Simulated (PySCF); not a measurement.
PySCF job for C5H5F, SMILES C#CCC(=C)F, PBE/def2-TZVP. The structure is a stationary point at PBE0-D3(BJ)/def2-SVP. The structure was generated by enumeration, and PubChem lists no compound with its InChIKey, so it may never have been made. One conformer was computed; it need not be the lowest.

```python
import numpy as np
from pyscf import gto, scf, dft, lo
from pyscf.data import radii
from pyscf.prop.polarizability import rks as pol

mol = gto.M(
    atom='''
    C     2.41225163    0.01721339    1.00817874
    C     1.46778732   -0.35303207    0.34930934
    C     0.32748638   -0.80007325   -0.44435166
    C    -0.89400693    0.04970194   -0.26378349
    C    -2.08974730   -0.34714575    0.15805034
    F    -0.67876222    1.32250188   -0.59965733
    H     3.25017028    0.34894264    1.59287581
    H     0.60813400   -0.78510417   -1.51334071
    H     0.07867275   -1.84290213   -0.19545850
    H    -2.91435983    0.36352550    0.23076790
    H    -2.25638402   -1.38696415    0.43765190
    ''',
    basis='def2-TZVP',
    charge=0,
    spin=0,
    max_memory=1600,
    verbose=4,
)
mf = dft.RKS(mol, xc='pbe').density_fit(auxbasis='def2-universal-jkfit')
mf.grids.level = 3
mf.conv_tol = 1e-10
mf.max_cycle = 100
mf.kernel()
mf.analyze()

# [left out here: the lines that compute and print the populations, bond orders and multipoles]
```

Program output:

```
PySCF version 2.14.0

[INPUT] verbose = 4
[INPUT] num. atoms = 11
[INPUT] num. electrons = 44
[INPUT] charge = 0
[INPUT] spin (= nelec alpha-beta = 2S) = 0
[INPUT] symmetry False subgroup None
[INPUT] Mole.unit = angstrom
[INPUT] Symbol           X                Y                Z      unit          X                Y                Z       unit  Magmom
[INPUT]  1 C      2.412251630000   0.017213390000   1.008178740000 AA    4.558494924236   0.032528592775   1.905181703209 Bohr   0.0
[INPUT]  2 C      1.467787320000  -0.353032070000   0.349309340000 AA    2.773716043909  -0.667133925488   0.660098985353 Bohr   0.0
[INPUT]  3 C      0.327486380000  -0.800073250000  -0.444351660000 AA    0.618859567725  -1.511919322091  -0.839702940396 Bohr   0.0
[INPUT]  4 C     -0.894006930000   0.049701940000  -0.263783490000 AA   -1.689428251163   0.093923054460  -0.498478552282 Bohr   0.0
[INPUT]  5 C     -2.089747300000  -0.347145750000   0.158050340000 AA   -3.949050066549  -0.656010392807   0.298671856494 Bohr   0.0
[INPUT]  6 F     -0.678762220000   1.322501880000  -0.599657330000 AA   -1.282674699502   2.499166352422  -1.133188122288 Bohr   0.0
[INPUT]  7 H      3.250170280000   0.348942640000   1.592875810000 AA    6.141931687401   0.659406022783   3.010099031345 Bohr   0.0
[INPUT]  8 H      0.608134000000  -0.785104170000  -1.513340710000 AA    1.149206707036  -1.483631860554  -2.859799475055 Bohr   0.0
[INPUT]  9 H      0.078672750000  -1.842902130000  -0.195458500000 AA    0.148669950966  -3.482580300078  -0.369363033718 Bohr   0.0
[INPUT] 10 H     -2.914359830000   0.363525500000   0.230767900000 AA   -5.507341907134   0.686963634296   0.436088129341 Bohr   0.0
[INPUT] 11 H     -2.256384020000  -1.386964150000   0.437651900000 AA   -4.263947829645  -2.620982388090   0.827042228896 Bohr   0.0

nuclear repulsion = 201.862737193923
number of shells = 86
number of NR pGTOs = 316
number of NR cGTOs = 216
basis = def2-TZVP
ecp = {}


[settings echo left out]
[...]
MO #189 energy= 4.47469801789511   occ= 0
MO #190 energy= 4.60818800576854   occ= 0
MO #191 energy= 4.74101906144841   occ= 0
MO #192 energy= 4.78813343960426   occ= 0
MO #193 energy= 4.81359799919551   occ= 0
MO #194 energy= 4.87014630539253   occ= 0
MO #195 energy= 4.92645553790607   occ= 0
MO #196 energy= 5.01314646072397   occ= 0
MO #197 energy= 5.21356922143888   occ= 0
MO #198 energy= 5.38624295712219   occ= 0
MO #199 energy= 6.72493472851726   occ= 0
MO #200 energy= 6.73066219948451   occ= 0
MO #201 energy= 6.84882974616678   occ= 0
MO #202 energy= 6.8990637871428    occ= 0
MO #203 energy= 7.09510216032946   occ= 0
MO #204 energy= 7.24717144979033   occ= 0
MO #205 energy= 7.34755588252618   occ= 0
MO #206 energy= 8.19565373125207   occ= 0
MO #207 energy= 8.30961919831241   occ= 0
MO #208 energy= 8.60456871433777   occ= 0
MO #209 energy= 8.77382330142311   occ= 0
MO #210 energy= 8.81998498752991   occ= 0
MO #211 energy= 21.9278535811754   occ= 0
MO #212 energy= 22.2254657813378   occ= 0
MO #213 energy= 22.2505562190222   occ= 0
MO #214 energy= 22.5989118611936   occ= 0
MO #215 energy= 23.2020748730509   occ= 0
MO #216 energy= 56.7911632629285   occ= 0
 ** Mulliken pop on meta-lowdin orthogonal AOs  **
 ** Mulliken pop  **
pop of  0 C 1s            1.99985
pop of  0 C 2s            1.00900
pop of  0 C 3s            0.00592
pop of  0 C 4s            0.00058
pop of  0 C 5s            0.00014
pop of  0 C 2px           1.09322
pop of  0 C 2py           1.02598
pop of  0 C 2pz           1.06176
pop of  0 C 3px           0.00372
pop of  0 C 3py           0.00117
pop of  0 C 3pz           0.00218
pop of  0 C 4px           0.00139
pop of  0 C 4py           0.00079
pop of  0 C 4pz           0.00100
pop of  0 C 3dxy          0.00062
pop of  0 C 3dyz          0.00032
pop of  0 C 3dz^2         0.00013
pop of  0 C 3dxz          0.00172
pop of  0 C 3dx2-y2       0.00071
pop of  0 C 4dxy          0.00016
pop of  0 C 4dyz          0.00009
pop of  0 C 4dz^2         0.00019
pop of  0 C 4dxz          0.00010
pop of  0 C 4dx2-y2       0.00015
pop of  0 C 4f-3          0.00064
pop of  0 C 4f-2          0.00092
pop of  0 C 4f-1          0.00007
pop of  0 C 4f+0          0.00057
pop of  0 C 4f+1          0.00041
pop of  0 C 4f+2          0.00104
pop of  0 C 4f+3          0.00026
pop of  1 C 1s            1.99984
pop of  1 C 2s            0.95645
pop of  1 C 3s            0.00594
pop of  1 C 4s            0.00053
pop of  1 C 5s            0.00017
pop of  1 C 2px           1.03486
pop of  1 C 2py           1.00188
pop of  1 C 2pz           1.01141
pop of  1 C 3px           0.00372
pop of  1 C 3py           0.00264
pop of  1 C 3pz           0.00276
pop of  1 C 4px           0.00090
pop of  1 C 4py           0.00057
pop of  1 C 4pz           0.00067
pop of  1 C 3dxy          0.00063
pop of  1 C 3dyz          0.00029
pop of  1 C 3dz^2         0.00030
pop of  1 C 3dxz          0.00155
pop of  1 C 3dx2-y2       0.00081
pop of  1 C 4dxy          0.00028
pop of  1 C 4dyz          0.00018
pop of  1 C 4dz^2         0.00027
pop of  1 C 4dxz          0.00013
pop of  1 C 4dx2-y2       0.00022
pop of  1 C 4f-3          0.00055
pop of  1 C 4f-2          0.00081
pop of  1 C 4f-1          0.00008
pop of  1 C 4f+0          0.00051
pop of  1 C 4f+1          0.00043
pop of  1 C 4f+2          0.00095
pop of  1 C 4f+3          0.00031
pop of  2 C 1s            1.99985
pop of  2 C 2s            0.98779
pop of  2 C 3s            0.00287
pop of  2 C 4s            0.00136
pop of  2 C 5s            0.00010
pop of  2 C 2px           1.01465
pop of  2 C 2py           1.09708
pop of  2 C 2pz           1.10409
pop of  2 C 3px           0.00400
pop of  2 C 3py           0.00405
pop of  2 C 3pz           0.00313
pop of  2 C 4px           0.00117
pop of  2 C 4py           0.00062
pop of  2 C 4pz           0.00069
pop of  2 C 3dxy          0.00138
pop of  2 C 3dyz          0.00089
pop of  2 C 3dz^2         0.00119
pop of  2 C 3dxz          0.00140
pop of  2 C 3dx2-y2       0.00098
pop of  2 C 4dxy          0.00013
pop of  2 C 4dyz          0.00009
pop of  2 C 4dz^2         0.00019
pop of  2 C 4dxz          0.00012
pop of  2 C 4dx2-y2       0.00051
pop of  2 C 4f-3          0.00066
pop of  2 C 4f-2          0.00009
pop of  2 C 4f-1          0.00006
pop of  2 C 4f+0          0.00071
pop of  2 C 4f+1          0.00046
pop of  2 C 4f+2          0.00009
pop of  2 C 4f+3          0.00023
pop of  3 C 1s            1.99986
pop of  3 C 2s            0.92476
pop of  3 C 3s            0.00601
pop of  3 C 4s            0.00047
pop of  3 C 5s            0.00015
pop of  3 C 2px           1.02876
pop of  3 C 2py           0.71956
pop of  3 C 2pz           0.98752
pop of  3 C 3px           0.00584
pop of  3 C 3py           0.00999
pop of  3 C 3pz           0.00278
pop of  3 C 4px           0.00064
pop of  3 C 4py           0.00047
pop of  3 C 4pz           0.00029
pop of  3 C 3dxy          0.00294
pop of  3 C 3dyz          0.00275
pop of  3 C 3dz^2         0.00211
pop of  3 C 3dxz          0.00138
pop of  3 C 3dx2-y2       0.00148
pop of  3 C 4dxy          0.00042
pop of  3 C 4dyz          0.00024
pop of  3 C 4dz^2         0.00008
pop of  3 C 4dxz          0.00014
pop of  3 C 4dx2-y2       0.00072
pop of  3 C 4f-3          0.00065
pop of  3 C 4f-2          0.00027
pop of  3 C 4f-1          0.00039
pop of  3 C 4f+0          0.00054
pop of  3 C 4f+1          0.00045
pop of  3 C 4f+2          0.00036
pop of  3 C 4f+3          0.00034
pop of  4 C 1s            1.99985
pop of  4 C 2s            1.02241
pop of  4 C 3s            0.00394
pop of  4 C 4s            0.00073
pop of  4 C 5s            0.00008
pop of  4 C 2px           1.07432
pop of  4 C 2py           1.11948
pop of  4 C 2pz           1.09103
pop of  4 C 3px           0.00531
pop of  4 C 3py           0.00504
pop of  4 C 3pz           0.00490
pop of  4 C 4px           0.00117
pop of  4 C 4py           0.00037
pop of  4 C 4pz           0.00061
pop of  4 C 3dxy          0.00119
pop of  4 C 3dyz          0.00040
pop of  4 C 3dz^2         0.00159
pop of  4 C 3dxz          0.00116
pop of  4 C 3dx2-y2       0.00169
pop of  4 C 4dxy          0.00036
pop of  4 C 4dyz          0.00015
pop of  4 C 4dz^2         0.00009
pop of  4 C 4dxz          0.00010
pop of  4 C 4dx2-y2       0.00025
pop of  4 C 4f-3          0.00074
pop of  4 C 4f-2          0.00020
pop of  4 C 4f-1          0.00033
pop of  4 C 4f+0          0.00037
pop of  4 C 4f+1          0.00037
pop of  4 C 4f+2          0.00034
pop of  4 C 4f+3          0.00032
pop of  5 F 1s            1.99995
pop of  5 F 2s            1.82751
pop of  5 F 3s            0.00439
pop of  5 F 4s            0.00052
pop of  5 F 5s            0.00002
pop of  5 F 2px           1.94032
pop of  5 F 2py           1.57327
pop of  5 F 2pz           1.87703
pop of  5 F 3px           0.00411
pop of  5 F 3py           0.00146
pop of  5 F 3pz           0.00204
pop of  5 F 4px           0.00011
pop of  5 F 4py           0.00008
pop of  5 F 4pz           0.00010
pop of  5 F 3dxy          0.00139
pop of  5 F 3dyz          0.00184
pop of  5 F 3dz^2         0.00098
pop of  5 F 3dxz          0.00015
pop of  5 F 3dx2-y2       0.00266
pop of  5 F 4dxy          0.00013
pop of  5 F 4dyz          0.00017
pop of  5 F 4dz^2         0.00011
pop of  5 F 4dxz          0.00002
pop of  5 F 4dx2-y2       0.00029
pop of  5 F 4f-3          0.00010
pop of  5 F 4f-2          0.00002
pop of  5 F 4f-1          0.00006
pop of  5 F 4f+0          0.00004
pop of  5 F 4f+1          0.00000
pop of  5 F 4f+2          0.00007
pop of  5 F 4f+3          0.00007
pop of  6 H 1s            0.81462
pop of  6 H 2s            0.00656
pop of  6 H 3s            0.00398
pop of  6 H 2px           0.00071
pop of  6 H 2py           0.00025
pop of  6 H 2pz           0.00044
pop of  7 H 1s            0.83763
pop of  7 H 2s            0.00503
pop of  7 H 3s            0.00296
pop of  7 H 2px           0.00021
pop of  7 H 2py           0.00005
pop of  7 H 2pz           0.00061
pop of  8 H 1s            0.83953
pop of  8 H 2s            0.00435
pop of  8 H 3s            0.00281
pop of  8 H 2px           0.00012
pop of  8 H 2py           0.00061
pop of  8 H 2pz           0.00009
pop of  9 H 1s            0.85064
pop of  9 H 2s            0.00557
pop of  9 H 3s            0.00281
pop of  9 H 2px           0.00042
pop of  9 H 2py           0.00033
pop of  9 H 2pz           0.00024
pop of  10 H 1s           0.85480
pop of  10 H 2s           0.00456
pop of  10 H 3s           0.00262
pop of  10 H 2px          0.00009
pop of  10 H 2py          0.00065
pop of  10 H 2pz          0.00036
 [note: PySCF takes these on meta-Lowdin orbitals]
 ** Mulliken atomic charges  **
charge of    0C =     -0.21478
charge of    1C =     -0.03065
charge of    2C =     -0.23063
charge of    3C =      0.29763
charge of    4C =     -0.33889
charge of    5F =     -0.23902
charge of    6H =      0.17345
charge of    7H =      0.15352
charge of    8H =      0.15248
charge of    9H =      0.13998
charge of   10H =      0.13692
Dipole moment(X, Y, Z, Debye): -0.22642, -1.33793, -0.09994
Mulliken charges [-0.131  -0.0302 -0.2813  0.235  -0.328  -0.1508  0.1602  0.137   0.1336
  0.1294  0.1262] spin [0. 0. 0. 0. 0. 0. 0. 0. 0. 0. 0.]
lowdin charges [-0.0985 -0.1073 -0.2169 -0.3439 -0.2093  0.2309  0.1292  0.1735  0.173
  0.1341  0.1353] spin [0. 0. 0. 0. 0. 0. 0. 0. 0. 0. 0.]
meta_lowdin charges [-0.2148 -0.0307 -0.2306  0.2976 -0.3389 -0.239   0.1734  0.1535  0.1525
  0.14    0.1369] spin [0. 0. 0. 0. 0. 0. 0. 0. 0. 0. 0.]
IAO charges [-0.2409 -0.0232 -0.3016  0.3057 -0.3952 -0.2491  0.2019  0.1846  0.1825
  0.1703  0.1651] spin [0. 0. 0. 0. 0. 0. 0. 0. 0. 0. 0.]
bond order C1-C2: Mayer 2.707, Wiberg (Lowdin) 2.957
bond order C1-C3: Mayer -0.019, Wiberg (Lowdin) 0.274
bond order C2-C3: Mayer 1.162, Wiberg (Lowdin) 1.290
bond order C2-C4: Mayer -0.020, Wiberg (Lowdin) 0.170
bond order C3-C4: Mayer 1.027, Wiberg (Lowdin) 1.173
bond order C3-C5: Mayer 0.061, Wiberg (Lowdin) 0.219
bond order C4-C5: Mayer 1.869, Wiberg (Lowdin) 2.093
bond order C3-F6: Mayer -0.011, Wiberg (Lowdin) 0.115
bond order C4-F6: Mayer 1.103, Wiberg (Lowdin) 1.743
bond order C5-F6: Mayer 0.028, Wiberg (Lowdin) 0.196
bond order C1-H7: Mayer 1.005, Wiberg (Lowdin) 0.916
bond order C2-H7: Mayer -0.030, Wiberg (Lowdin) 0.126
bond order C3-H8: Mayer 0.916, Wiberg (Lowdin) 0.794
bond order C3-H9: Mayer 0.934, Wiberg (Lowdin) 0.800
bond order C4-H10: Mayer 0.016, Wiberg (Lowdin) 0.127
bond order C5-H10: Mayer 0.945, Wiberg (Lowdin) 0.879
bond order C4-H11: Mayer 0.023, Wiberg (Lowdin) 0.127
bond order C5-H11: Mayer 0.934, Wiberg (Lowdin) 0.876
dipole / D [-0.2264 -1.3379 -0.0999] traceless quadrupole (Buckingham) / D A [[ 3.2322  2.6267  1.4883]
 [ 2.6267 -1.684   2.0981]
 [ 1.4883  2.0981 -1.5483]]
ESP charges [-0.618   0.3153 -0.5623  0.5083 -0.7279 -0.1727  0.349   0.2024  0.2058
  0.252   0.248 ]
Isotropic polarizability 58.9347677429
Polarizability anisotropy 33.0465500476
```

The calculation finished and met its thresholds. The polarizabilities are in bohr³. The printed anisotropy uses only the diagonal elements of the tensor in this coordinate frame; it leaves out the off-diagonal ones (xy 6.99, xz 6.73, yz 1.99 bohr³), so the true, rotation-invariant anisotropy is larger.
